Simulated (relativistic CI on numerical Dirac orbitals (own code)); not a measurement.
# Slater and spin-orbit integrals, Lv CIX

Computed by Dirac-Coulomb-Breit CI, KLI orbitals optimised for each configuration, model QED (radiative potential, 1s self-energy scaled to tabulated hydrogen-like ionisation energies up to Z = 110 and extrapolated), unscaled Slater integrals (own radial code, finite nucleus).

Slater integrals F^k, G^k are unscaled and averaged over j, outside the closed core 1s2; ζ comes from projecting the Hamiltonian with its Breit term on Σ l·s of the shell.

- 2s²2p⁴: F^2(2p,2p) = 2.35e+06, ζ(2p) = 7.3574e+07 cm⁻¹; <r>(2p) = 0.03705, <r^2>(2p) = 0.001751 (bohr units).
- 2s2p⁵: G^1(2s,2p) = 2.7789e+06, ζ(2p) = 7.3614e+07 cm⁻¹; <r>(2s) = 0.03683, <r^2>(2s) = 0.001682, <r>(2p) = 0.03706, <r^2>(2p) = 0.001752 (bohr units).
- 2s²2p³3s: F^2(2p,2p) = 2.3583e+06, ζ(2p) = 7.4105e+07, G^1(2p,3s) = 310070 cm⁻¹; <r>(2p) = 0.03692, <r^2>(2p) = 0.001739, <r>(3s) = 0.09245, <r^2>(3s) = 0.009946 (bohr units).

Averages of the first 10 configurations, taken without configuration mixing, which lowers the lowest level and can move excited configurations by several eV; other configurations of the list can lie among them:

```
Configuration  Parity  States  Average energy above the lowest level (eV)
       2s²2p⁴    even      15                                      9117.1
        2s2p⁵     odd      12                                     18968.8
          2p⁶    even       1                                     28944.9
     2s²2p³3s     odd      40                                     33456.2
     2s²2p³3p    even     120                                     36318.9
     2s²2p³3d     odd     200                                     38286.8
        2p⁵3s     odd      12                                     53226.6
      2s2p⁴3s    even      60                                     43279.0
        2p⁵3p    even      36                                     56056.6
     2s²2p³4s     odd      40                                     44470.3
```

The run behind this took 2.5 s of wall time on one thread (processor not recorded).
